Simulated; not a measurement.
Born–Oppenheimer molecular dynamics of H₁₀N₂Si₂ (14 atoms, charge 0, multiplicity 1). It starts from a rough guess of a transition structure, not a stationary point.

Computed with an electronic-structure code, UKS revPBE/6-31G.

```json
{"ensemble": "NVE (velocity Verlet)", "time step": "0.5 fs", "steps asked": "150", "starting velocities drawn for": "600 K", "seed": "705345"}
```

First frame:

```xyz
14
Properties=species:S:1:pos:R:3
Si -0.287 -0.932 0.068
Si 0.608 0.989 1.568
H 0.634 -2.026 -0.264
H -0.972 -1.518 1.256
N -1.707 -0.573 -0.841
H 0.933 0.877 -0.274
N 0.777 0.178 -1.404
H 1.994 0.774 2.018
H -0.194 0.727 2.761
H 0.496 2.455 1.425
H -2.569 -1.015 -0.572
H -1.660 -0.466 -1.838
H 0.297 0.705 -2.124
H 1.649 -0.175 -1.780
```

Q: What does the run give?

A: The run went to its last step.

```yaml
steps_done: 150
time_covered: 75 fs
mean_temperature_over_the_second_half: 1276 K
spread_of_the_potential_energy_over_the_second_half: 20.0 meV per atom
mean_potential_energy_of_the_second_half_above_the_start: -75.2 meV per atom
```

The conserved energy stayed within 1.5 meV per atom of its start (net change 0.24 meV per atom), so the integration is sound. The kinetic energy rose, since the run started high on the potential surface and went downhill. It ends in pieces (H3N + H7NSi2), so much of that is their flight and rotation, not heat. A run of 0.075 ps of so small a system gives no equilibrium averages. The orbitals were unrestricted but ended closed-shell. Limits of this set-up: no polarisation functions.

Q: What happens to the structure?

A: The planned step would form Si1–N7, Si2–H6 and break Si1–Si2, H6–N7. These pairs go: Si1–N7 2.13 → 3.98 Å, Si2–H6 1.87 → 3.80 Å, Si1–Si2 2.60 → 2.51 Å, H6–N7 1.34 → 1.14 Å. In the last frame they stand as before the step (other bonds may differ from the relaxed reactants and products). It ends as H3N + H7NSi2. Pairs count as bonded within 1.25 times the sum of covalent radii (0.12 Å more for H–H). This is one draw of velocities; another would differ in detail.

Q: How do temperature and energy run in time?

A: 
| time (fs) | T (K) | potential energy less start (eV) | conserved less start (meV/atom) |
| --- | --- | --- | --- |
| 0 | 600 | 0.000 | 0.00 |
| 2.5 | 755 | -0.241 | 0.00 |
| 5 | 1038 | -0.693 | -0.97 |
| 7.5 | 690 | -0.143 | -0.21 |
| 10 | 902 | -0.471 | -0.14 |
| 12.5 | 705 | -0.163 | -0.01 |
| 15 | 1059 | -0.714 | -0.13 |
| 17.5 | 997 | -0.612 | 0.25 |
| 20 | 1405 | -1.261 | -0.90 |
| 22.5 | 875 | -0.427 | -0.01 |
| 25 | 951 | -0.544 | 0.09 |
| 27.5 | 1243 | -1.012 | -1.03 |
| 30 | 1291 | -1.086 | -1.06 |
| 32.5 | 961 | -0.562 | -0.10 |
| 35 | 999 | -0.618 | 0.07 |
| 37.5 | 1323 | -1.137 | -1.19 |
| 40 | 1164 | -0.886 | -0.83 |
| 42.5 | 1141 | -0.842 | -0.23 |
| 45 | 1148 | -0.850 | 0.03 |
| 47.5 | 1548 | -1.484 | -0.95 |
| 50 | 1347 | -1.163 | -0.33 |
| 52.5 | 1555 | -1.489 | -0.59 |
| 55 | 1074 | -0.733 | 0.15 |
| 57.5 | 1396 | -1.244 | -0.64 |
| 60 | 1180 | -0.899 | 0.03 |
| 62.5 | 1440 | -1.314 | -0.82 |
| 65 | 977 | -0.582 | 0.23 |
| 67.5 | 1558 | -1.497 | -0.83 |
| 70 | 1238 | -0.987 | 0.13 |
| 72.5 | 1427 | -1.294 | -0.84 |
| 75 | 970 | -0.571 | 0.24 |

Time of the run: 20 min on 1 thread of Arm Neoverse N1, with other jobs on the host, peak memory 0.15 GiB.
